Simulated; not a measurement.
PBE exchange is replaced step by step with exact exchange (0 % is PBE, 25 % PBE0; no dispersion term), basis def2-SVP. System: W(NEt)Br4 (C2H5Br4NW). Charge 0, multiplicity 1. Geometry: r2SCAN-D4/def2-SVP, each spin state at its own.

Geometry of the singlet:

```tsv
atom	x (Å)	y (Å)	z (Å)
W1	1.2284	-0.8418	1.2577
N2	0.4034	-0.3100	-0.1449
C3	-0.3427	0.1753	-1.2517
C4	-1.4923	1.0723	-0.8025
H5	0.3556	0.7182	-1.9158
H6	-0.7137	-0.7008	-1.8159
H7	-2.0500	1.4215	-1.6837
H8	-2.1807	0.5226	-0.1446
H9	-1.1130	1.9474	-0.2554
Br10	3.1077	-2.1754	0.3283
Br11	0.0755	-2.9947	1.7329
Br12	-0.1355	0.1606	3.0790
Br13	2.8573	1.0048	1.6166
```

In the def2 sets W takes a core potential; there is no spin–orbit coupling.

```
exact exchange (%)  HOMO (eV)  LUMO (eV)  gap (eV)  triplet − singlet (kJ/mol)
                10      -6.81      -4.70      2.12                       131.7
                15      -7.06      -4.60      2.46                       131.9
```

Estimate the row for 40 %.


```json
{"exact exchange (%)": "40", "HOMO (eV)": "-8.31", "LUMO (eV)": "-4.08", "gap (eV)": "4.23", "triplet − singlet (kJ/mol)": "133.8"}
```

Timing: 6 timed runs behind this (inputs of 13 atoms) took 18 to 36 s of wall time each (median 24 s), on 2 threads of AMD EPYC 7R13. Launch command: `dft run in.yaml --threads 2 --pin off --events-out ev --progress --plain --max-ram 32768MiB --backend cpu`. The hosts were shared, and the program was a development build.
